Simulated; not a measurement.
Kinetic energies: the exact non-interacting value of the Kohn-Sham orbitals and orbital-free approximations, as 100 (|E| - |E exact|)/|E exact|, negative where the magnitude is too small. Species: P3+ [Ne] 3s2; At39+ [Kr] 4d10. All-electron calculation, non-relativistic Kohn-Sham, r2SCAN, spin-polarised, spherical densities, point nucleus; meta-GGA in the generalised Kohn-Sham scheme. Program: a radial shooting solver on a logarithmic mesh with Libxc functionals. Every spin shell is full or empty, so the densities are truly spherical. Functionals are evaluated on that one density, not self-consistently.

functional           P3+    At39+
exact (hartree)  338.612  20377.2
Thomas-Fermi       -7.40    -4.87
von Weizsacker    -37.43   -63.42
TF + vW           +55.17   +31.72
TF + vW/9          -0.45    -0.80
LC94               +0.22    -0.10
APBEK              +0.35    -0.07
revAPBEK           +0.73    +0.07
Perdew 92          -0.43    -0.79
Thakkar            +0.04    -0.87
Pearson            -1.61    -1.00
LKT               +31.88   +16.47
PG1               +25.92   +12.86
DePristo-Kress     +0.10    -0.30
Ernzerhof          +0.23    -0.55

Of two timed runs behind this, the shorter took 0.1 s of wall time and the longer 0.15 s, on one thread (processor not recorded).
